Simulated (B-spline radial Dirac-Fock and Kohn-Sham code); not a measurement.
# Photoabsorption cross section of Ds⁵⁺ by shell

System: the Ds⁵⁺ ion, configuration [Rn] 5f14 6d5 (predicted ground configuration).

Calculated with a radial atomic solver, using Dirac-Hartree-Slater photoionisation with all multipoles and Dirac-Fock thresholds.

Computed thresholds (eV): K 181753.4, L1 36887.3, L2 35812.6, L3 26157.1, M1 9964.5, M2 9459.6, M3 7119.5, M4 6351.4, M5 5945.6, N1 2900.8, N2 2657.9, N3 1991.7, N4 1616.9, N5 1507.0, N6 1013.6, N7 982.4, O1 796.1, O2 688.1, O3 503.4, O4 344.8, O5 317.9, O6 129.5, O7 124.3, P1 193.6, P2 153.7, P3 114.4, P4 68.27, P5 65.11.

```tsv
photon energy (eV)	total (b)	K (%)	L (%)	M (%)	N (%)	O (%)	P (%)
81	1.860e+06	–	–	–	–	–	100.0
185	1.280e+07	–	–	–	–	95.1	4.9
302	425400	–	–	–	–	41.4	58.6
647	1.114e+06	–	–	–	–	92.8	7.2
1020	3.583e+06	–	–	–	78.0	20.8	1.3
2120	1.341e+06	–	–	–	82.1	16.8	1.2
2700	799400	–	–	–	81.4	17.3	1.3
2980	652100	–	–	–	81.4	17.2	1.4
3010	637600	–	–	–	81.3	17.3	1.4
3060	614400	–	–	–	81.3	17.3	1.4
3160	571400	–	–	–	81.2	17.4	1.4
8220	198800	–	–	70.3	23.3	5.8	0.7
10300	122600	–	–	72.4	21.5	5.5	0.7
22200	17800	–	–	72.3	21.1	5.7	0.9
22600	17010	–	–	72.3	21.1	5.7	0.9
33600	13420	–	53.8	33.4	9.7	2.7	0.5
34800	12210	–	53.6	33.5	9.7	2.7	0.5
37300	17170	–	72.4	19.9	5.8	1.6	0.3
50700	8051	–	73.3	19.3	5.6	1.6	0.3
71100	3423	–	73.8	18.9	5.5	1.5	0.3
109000	1142	–	74.1	18.7	5.4	1.5	0.3
130000	724.2	–	74.2	18.6	5.4	1.5	0.3
```

Run: 9.7 s of CPU time on 1 thread of Neoverse-V1 (shared host), peak memory 0.48 GiB.
